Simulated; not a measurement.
Reactions of ClFGe2H4 (`[F][GeH]([Cl])[GeH3]`).

Calculated with an electronic-structure code (gas phase, PBE0-D4/def2-TZVP geometries, no zero-point term in ΔE). CCSD(T)/CBS adds triple-zeta CCSD(T) − MP2 to the extrapolated MP2 energy (def2 sets, frozen cores). This one scheme is used for every species, atoms too. Functionals use def2-TZVPP. Open shells (•) are unrestricted, without spin–orbit coupling. Spin–orbit coupling would lower the free atoms: a little for F. For Br, Ge, Se outer-core shells are correlated without core-valence functions, so the limit isn't a true one: a few kJ/mol of doubt a bond, and 10 to 20 or more in all where bonds break to atoms. Scalar relativity is left out up to krypton. Each species was taken in one conformer, which may not be the lowest.

```tsv
reaction	CCSD(T)/CBS(def2) (eV)
`[F][GeH]([Cl])[GeH3]` → `[Cl][GeH3]` + `[F][GeH]`	1.60
`[F][GeH]([Cl])[GeH3]` + `O[SiH](O)F` → `O[SiH](F)[O][GeH3]` + `[F][GeH2][Cl]`	-0.06
`[F][GeH]([Cl])[GeH3]` + HBr → `[F][GeH]([Cl])[Br]` + GeH₄	-0.47
`[F][GeH]([Cl])[GeH3]` → `[F][GeH2][Cl]` + `[GeH2]`	?
`[F][GeH]([Cl])[GeH3]` + `OC(O)O` → `OC(O)[O][GeH3]` + `[F][GeH2][Cl]`	0.07
`[F][GeH]([Cl])[GeH3]` + `O[SiH3]` → `[F][GeH]([Cl])[O][SiH3]` + GeH₄	?
`[F][GeH]([Cl])[GeH3]` → F• + `[Cl][GeH][GeH3]`•	?
`[F][GeH]([Cl])[GeH3]` + H₂S → `[SH][GeH3]` + `[F][GeH2][Cl]`	-0.09
`[F][GeH]([Cl])[GeH3]` + CH₃OH → `C[O][GeH]([F])[Cl]` + GeH₄	-0.10
`[F][GeH]([Cl])[GeH3]` + H₂Se → `[GeH3][SeH]` + `[F][GeH2][Cl]`	-0.23
```

Task: Fill in the missing values. (Best estimate.)

Result: The calculation gave: `[F][GeH]([Cl])[GeH3]` → `[F][GeH2][Cl]` + `[GeH2]`: +2.10 eV; `[F][GeH]([Cl])[GeH3]` + `O[SiH3]` → `[F][GeH]([Cl])[O][SiH3]` + GeH₄: -0.29 eV; `[F][GeH]([Cl])[GeH3]` → F• + `[Cl][GeH][GeH3]`•: +5.58 eV.

Largest T1 diagnostic: 0.014, for `[F][GeH]`.

Wall times of runs on species here (2 to 11 atoms): PBE0-D4/def2-TZVPP single point (21 runs), 0.25 to 5.5 s each; PBE0-D4/def2-TZVP vibrational analysis (20 runs), 2.9 s to 2.7 min each. They ran on 2 to 4 threads of various AMD EPYC, Arm Neoverse and Intel Xeon processors (where recorded). Some hosts were shared with other jobs. The program was a development build.
